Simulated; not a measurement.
The numbers below are computed, except where a source is named.
Exchange energies: the exact (Fock) value of the Kohn-Sham orbitals and density-functional approximations, in hartree. Species: N [He] 2s2 2p3; Li [He] 2s1. Level of theory: non-relativistic Kohn-Sham, LDA (Slater exchange, Perdew-Wang correlation), spin-polarised, spherical densities, point nucleus (a radial shooting solver on a logarithmic mesh with Libxc functionals). Every spin shell is full or empty, so the densities are truly spherical. Functionals are evaluated on that one density, not self-consistently.

| functional | N | Li |
|---|---|---|
| exact | -6.54345 | -1.75072 |
| LDA | -5.8570 | -1.5143 |
| B88 | -6.5472 | -1.7487 |
| PBEsol | -6.2602 | -1.6540 |
| PW91 | -6.5286 | -1.7372 |
| WC | -6.3986 | -1.6949 |
| G96 | -6.5479 | -1.7515 |
| EV93 | -6.7534 | -1.8359 |
| revTPSS | -6.5510 | -1.7568 |
| SCAN | -6.5547 | -1.7534 |
| Tao-Mo | -6.5731 | -1.7618 |
| TASK | -6.3800 | -1.7376 |
| MVS | -6.5361 | -1.7526 |

Timing: of two timed runs behind this, the shorter took 0.08 s of wall time and the longer 0.1 s, on one thread (processor not recorded).
